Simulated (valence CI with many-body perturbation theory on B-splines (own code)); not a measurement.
**Ts112+: key properties**

Method: configuration interaction combined with many-body perturbation theory (CI+MBPT): three valence electrons over a frozen Dirac-Fock core [He], a basis of 11 s, 11 p, 10 d, 8 f, 5 g, 2 h functions for each j, with the one-electron correlation potential Σ1, the two-electron term Σ2, the three-electron term Σ3, Breit, model QED; selected CI, second order for the rest, scaled by the run's own slope (own B-spline code, finite nucleus).

No measured spectrum was set against this ion. As an estimate, large intervals hold to a few tenths of a per cent, small ones and those within an open d or f shell to about a per cent. The start configuration was taken from a lighter ion of the sequence.

Levels are named by their leading jj configuration (3d3/2^4 stands for four electrons in 3d with j = 3/2), which in mixed levels can hold well under half, so a name can repeat and another be missing.

Rates and lifetimes use the calculated energies. Strong lines usually hold to 10 to 20 %, long lifetimes can be off by a factor of two.

Problem. What is the ground level?

Solution. (2s^2 2p1/2) J=1/2, composition 100 % 2s2 2p 2P°, g = 0.503.

Problem. Among levels below 4138.0 Ry, which E1 lines absorb most strongly from the ground level?

Solution. to (2s 2p1/2 2p3/2) J=3/2 at 0.08171 nm, f = 0.438; to (2s^2 3d3/2) J=3/2 at 0.03084 nm, f = 0.347; to (2s 2p1/2 2p3/2) J=1/2 at 0.08167 nm, f = 0.224.

Problem. What is the ionisation energy?

Solution. 60758 eV.

Problem. How well does LS coupling describe the low levels?

Solution. Among the lowest 20 levels the leading LS term, summed over configurations, holds 73 % on average. For single configurations the figures are 73 % in LS and 99 % in jj coupling. Terms mix most in the J = 3/2 level at 2640.2 Ry, where the leading one holds 37 %.

Problem. Where does the other parity begin?

Solution. At (2s 2p1/2^2) J=1/2, 31.4 Ry.

Timing: the calculation behind this took 1.9 min on one thread of Arm Neoverse V2. The host was shared with other jobs.
